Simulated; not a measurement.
Two structures of CH$_{5}$AlClN, closed shell, reached by relaxing down either side of one saddle point (PBE0-D4/def2-TZVP). Energies are electronic, without zero-point energy. Computed with an electronic-structure code (basis: def2-TZVPP and def2-QZVPP); correlated methods freeze the cores. Extrapolation: Hartree–Fock as exp(−7.88 √X), correlation as X^−2.97. First:

```
9
angstrom
Al -0.4445 0.4141 0.0882
N 0.5050 1.4223 -0.9975
C 0.0632 -1.3793 0.6135
H 1.0083 -1.6881 0.1604
Cl -2.2225 1.2790 0.8157
H 1.3750 1.1497 -1.4244
H 0.2508 2.3555 -1.2773
H 0.1688 -1.4513 1.6996
H -0.7041 -2.1021 0.3217
```

Second:

| atom | x (Å) | y (Å) | z (Å) |
| --- | --- | --- | --- |
| Al1 | -0.7221 | 0.1076 | 0.4537 |
| N2 | 0.5947 | 0.8869 | -0.8545 |
| C3 | -0.2277 | -1.5446 | 0.9224 |
| H4 | 1.3124 | 0.1827 | -1.0061 |
| Cl5 | -2.0986 | 1.7056 | 0.6245 |
| H6 | 0.1755 | 1.1138 | -1.7517 |
| H7 | 1.0434 | 1.7314 | -0.5116 |
| H8 | -0.7543 | -2.1939 | 1.6129 |
| H9 | 0.6766 | -1.9895 | 0.5105 |

**Question.** Which bonds change from the first to the second?

**Answer.** CH₅AlClN ([CH3][Al]([NH2])[Cl]) → CH₂AlCl ([CH2][Al][Cl]) + NH₃ (still joined by a long Al–N bond); bonds formed: N2–H4; bonds broken: C3–H4; bonds weakened to dative contacts: Al1–N2.

**Question.** Give the saddle point's structure and its height above each. (Judge from chemistry; the value comes from the calculation.)

**Answer.** The calculation gives: 75.18 kcal/mol above the first and 17.29 kcal/mol above the second (CCSD(T) at an estimated basis limit (MP2 extrapolated from triple and quadruple zeta, plus CCSD(T) − MP2 in triple zeta)).
```xyz
9
angstrom
Al -0.9416 0.2485 0.2718
N 0.5528 0.8219 -0.8112
C 0.0311 -1.2642 0.6979
H 0.8758 -0.1534 -0.1194
Cl -2.3141 1.7402 0.8145
H 0.5841 0.7457 -1.8203
H 1.0858 1.6358 -0.5309
H -0.0308 -1.8118 1.6358
H 0.1569 -1.9627 -0.1382
```

No T1 diagnostic of these runs exceeds 0.014.

Labels in which every atom is bracketed show which atoms are joined, not bond orders.

For scale, one of the runs: CCSD(T)/def2-TZVPP, 216 basis functions, launched by `dft run in.yaml --threads 4 --pin off --events-out ev --progress --plain --max-ram 9574MiB`. Hardware: 4 CPU threads of an Arm Neoverse V1, shared host. Wall time 47 s; peak host memory 3 GiB.
